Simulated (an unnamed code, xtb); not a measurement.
Energy difference 3 R1 + R2 + 2 R3 → 5 P1 + P2, each structure at its B3LYP-D3(BJ)/def2-SVP stationary point, reached from a drawn start (curvature not checked).
R1: CH4 (SMILES C), charge 0, multiplicity 1.
P1: H2 (SMILES [H][H]), charge 0, multiplicity 1.
R2, NH3 (SMILES N) (charge 0, multiplicity 1):
```csv
atom,x (Å),y (Å),z (Å)
N,0.0000,0.0000,0.3063
H,0.0000,0.9375,-0.1021
H,0.8119,-0.4688,-0.1021
H,-0.8119,-0.4688,-0.1021
```
R3: SiH4 (SMILES [SiH4]), charge 0, multiplicity 1.
P2: C3H13NSi2 (SMILES C[Si](C)(C)N[SiH3]), charge 0, multiplicity 1.

P less R. No zero-point or thermal terms. One arrangement of each flexible species, with no search for the lowest.

Cores are frozen in the correlated methods.

Codes used: unnamed code (Gaussian orbitals); xtb for the GFN methods. All values are computed, each at the level named.

What reaction energy does GFN2-xTB give?

65.7 kcal/mol

What reaction energy does SCS-MP2/cc-pV(Q+d)Z give?

2.6 kcal/mol

What is the computed reaction energy (HF/cc-pV(Q+d)Z)?

26.0 kcal/mol

The unnamed code is an electronic-structure program.
